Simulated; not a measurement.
`O[SiH2]I` + `CB(O)CO` → `CB(O)[SiH2]I` + `OCO`  (formal exchange of groups at the Si–O bond)

Computed with an electronic-structure code on PBE0-D4/def2-TZVP structures; ΔE is electronic, products minus reactants. CBS: MP2 limit from def2 TZ/QZ plus the TZ coupled-cluster correction, frozen cores. This one scheme is used for every species. Elements past krypton have def2 core potentials. For I outer-core shells are correlated without core-valence functions, which leaves a few kJ/mol of doubt a bond. Each species was taken in one conformer, which may not be the lowest.

```
       species  CCSD(T)/CBS(def2) energy (Eh)
    `O[SiH2]I`                     -663.58059
     `CB(O)CO`                     -255.51721
`CB(O)[SiH2]I`                     -728.24460
         `OCO`                     -190.79619
```

(1) Work out ΔE.

Largest T1 diagnostic among the species: 0.012.

Answers

(1) ΔE = (-728.24460) + (-190.79619) − (-663.58059) − (-255.51721) = 0.05701 Eh = +149.7 kJ/mol.

From PBE to PBE0 (25 % exact exchange), in def2-TZVPP and without D4, ΔE moves by +7.3 kJ/mol.

Wall times of runs on species here (6 to 12 atoms): PBE0-D4/def2-TZVPP single point (4 runs), 1 to 14 s each; CCSD(T)/def2-TZVPP single point (4 runs), 12 s to 2.5 min each. They ran on 2 to 4 threads of various AMD EPYC, Arm Neoverse and Intel Xeon processors. The hosts were shared, so the times are rough. The program was a development build.
